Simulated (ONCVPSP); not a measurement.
## In: ONCV pseudisation with PBE, scalar-relativistic reference atom.

ONCVPSP 4.0.1 was run on this input:

```
# ATOM AND REFERENCE CONFIGURATION
# atsym  z   nc   nv     iexc    psfile
  In 49.00    6    4        4      upf
#
#   n    l    f
    1    0    2.00
    2    0    2.00
    2    1    6.00
    3    0    2.00
    3    1    6.00
    3    2   10.00
    4    0    2.00
    4    1    6.00
    4    2   10.00
    5    0    1.00
#
# PSEUDOPOTENTIAL AND OPTIMIZATION
# lmax
    2
#
#   l,   rc,      ep,       ncon, nbas, qcut
    0    1.20    0.00    4    6   11.50
    1    0.95    0.00    5    8    8.00
    2    1.00    0.00    4    9    8.30
#
# LOCAL POTENTIAL
# lloc, lpopt,  rc(5),   dvloc0
    4    1    0.80    0.00
#
# VANDERBILT-KLEINMAN-BYLANDER PROJECTORs
# l, nproj, debl
    0    2    0.60
    1    1    0.50
    2    2    1.40
#
# MODEL CORE CHARGE
# icmod, fcfact, rcfact
    3    4.25    1.20
#
# LOG DERIVATIVE ANALYSIS
# epsh1, epsh2, depsh
   -7.00    5.00    0.04
#
# OUTPUT GRID
# rlmax, drl
    6.00    0.01
#
# TEST CONFIGURATIONS
# ncnf
    4
# nvcnf
#   n    l    f
    5
    4    0    2.00
    4    1    6.00
    4    2   10.00
    5    0    2.00
    5    1    1.00
#
    4
    4    0    2.00
    4    1    6.00
    4    2   10.00
    5    0    2.00
#
    4
    4    0    2.00
    4    1    6.00
    4    2   10.00
    5    0    0.00
#
    5
    4    0    1.00
    4    1    6.00
    4    2   10.00
    5    0    2.00
    5    1    1.00
#
```

Command:

```bash
oncvpsp.x < In.dat > In.out
```

The program printed (shortened: citation, most of the input echo, consistency checks and plot data are left out):

```
ONCVPSP  (Optimized Norm-Conservinng Vanderbilt PSeudopotential)
scalar-relativistic version 4.0.1

test_data: must have ncon+3 <= nbas <= ncon+5, l=   0
 for nproj=2
ERROR: test_data found   1 ERROR; stopping
```

The run stopped because the input breaks a rule of the program on the basis size: nbas must lie between ncon + 3 and ncon + 5.

The run took about 0.01 s on one core of a shared server CPU.
